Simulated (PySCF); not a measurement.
Job file and geometry (Å, from GFN2-xTB) of an NMR shielding run on `InChI=1S/C6H12O/c1-3-5-6-7-4-2/h4H,2-3,5-6H2,1H3`, PySCF, GIAO PBE0/pcSseg-1 NMR shielding, non-relativistic, gas phase; density fitting, a coarse starting grid and PySCF grid level 2 are the driver's defaults:

```
{"job": {"kind": "nmr", "xc": "PBE0", "basis": "pcSseg-1"}, "charge": 0, "multiplicity": 1}
C      3.512799     0.087892    -0.180728
C      2.863443    -0.839086     0.506278
O      1.533190    -0.973667     0.700728
C      0.680606    -0.015200     0.105456
C     -0.757179    -0.371420     0.464086
C     -1.752815     0.614456    -0.139746
C     -3.189362     0.254326     0.217571
H      3.024530     0.893415    -0.698161
H      4.583967     0.057498    -0.241921
H      3.383263    -1.639293     1.017061
H      0.814644    -0.021552    -0.985393
H      0.929038     0.988672     0.477414
H     -0.966109    -1.380333     0.104349
H     -0.853016    -0.380007     1.551124
H     -1.530210     1.620554     0.222753
H     -1.640262     0.621156    -1.226135
H     -3.881816     0.968453    -0.221906
H     -3.437393    -0.737812    -0.152638
H     -3.327122     0.261198     1.296374
```

Task: What does the program print?

Result: 
```
coarse grid: 15048 points
cycle   1  E = -310.5212169444  dE =  7.107e-01  |g| = 5.672e-01  |ddm| = 3.647e+00
cycle   2  E = -310.4936913985  dE =  2.753e-02  |g| = 6.995e-01  |ddm| = 9.785e-01
cycle   3  E = -310.5908213433  dE = -9.713e-02  |g| = 9.817e-02  |ddm| = 5.664e-01
cycle   4  E = -310.5923248953  dE = -1.504e-03  |g| = 3.946e-02  |ddm| = 8.324e-02
cycle   5  E = -310.5926361401  dE = -3.112e-04  |g| = 1.279e-02  |ddm| = 3.883e-02
cycle   6  E = -310.5926753229  dE = -3.918e-05  |g| = 3.295e-03  |ddm| = 1.266e-02
cycle   7  E = -310.5926778575  dE = -2.535e-06  |g| = 6.312e-04  |ddm| = 2.680e-03
final grid: 142920 points
cycle   8  E = -310.6473443414  dE = -4.768e-05  |g| = 1.269e-02  |ddm| = 3.604e-02
cycle   9  E = -310.6473128819  dE =  3.146e-05  |g| = 1.828e-02  |ddm| = 1.983e-02
cycle  10  E = -310.6473769477  dE = -6.407e-05  |g| = 2.504e-03  |ddm| = 1.265e-02
cycle  11  E = -310.6473783847  dE = -1.437e-06  |g| = 2.753e-04  |ddm| = 2.359e-03
cycle  12  E = -310.6473783971  dE = -1.244e-08  |g| = 1.625e-04  |ddm| = 3.122e-04
cycle  13  E = -310.6473784034  dE = -6.276e-09  |g| = 2.816e-05  |ddm| = 1.271e-04
cycle  14  E = -310.6473784036  dE = -1.742e-10  |g| = 9.093e-06  |ddm| = 2.906e-05
converged SCF energy = -310.6473784036

GIAO shielding tensors (ppm)
atom      isotropic    diamagn.    paramagn.     s11        s22        s33       span
  0 C      100.303     258.565    -158.262      9.152    116.664    175.093    165.940
  1 C       26.701     245.970    -219.269    -82.483     57.991    104.595    187.078
  2 O      191.695     399.099    -207.404     79.711    223.489    271.884    192.174
  3 C      116.697     251.602    -134.906     93.020     99.914    157.156     64.136
  4 C      150.512     249.385     -98.873    128.217    150.964    172.355     44.138
  5 C      164.215     248.747     -84.532    156.171    164.142    172.333     16.162
  6 C      170.043     244.214     -74.170    159.034    163.557    187.538     28.504
  7 H       27.680      34.279      -6.599     25.237     25.536     32.268      7.032
  8 H       27.600      27.319       0.281     26.189     26.249     30.361      4.172
  9 H       24.933      27.981      -3.048     21.450     25.936     27.414      5.964
 10 H       28.117      35.296      -7.179     24.034     29.678     30.639      6.604
 11 H       28.114      35.055      -6.941     24.026     29.691     30.625      6.599
 12 H       29.990      33.445      -3.455     25.665     30.402     33.904      8.239
 13 H       29.988      33.287      -3.299     25.670     30.390     33.905      8.235
 14 H       30.481      32.430      -1.949     25.396     30.368     35.680     10.284
 15 H       30.486      32.639      -2.154     25.398     30.382     35.678     10.280
 16 H       30.378      26.818       3.559     25.666     27.681     37.786     12.120
 17 H       30.681      28.533       2.147     26.513     28.855     36.674     10.161
 18 H       30.680      28.371       2.309     26.513     28.855     36.674     10.161
```

Task: Turn these shieldings into chemical shifts. References, each an isolated molecule treated in the same way: ¹³C (σref 186.93), ¹H (σref 31.72) vs TMS; H2O for ¹⁷O (σref 336.08).

Result: Averaging equivalent atoms: C 1: 160.2; C 0: 86.6; C 3: 70.2; C 4: 36.4; C 5: 22.7; C 6: 16.9; O 2: 144.4; H 9: 6.78; H 8: 4.12; H 7: 4.04; H 10/11: 3.60; H 12/13: 1.73; H 14/15: 1.23; H 16/17/18: 1.14 ppm. Experimental scales use liquid or dissolved standards, which lie at an offset from isolated H2O (liquid H2O: subtract about 36 ppm).

Size and cost of the density-fitted run: 179 basis functions, 40 s wall time on 1 thread of an Arm Neoverse V1, shared host.
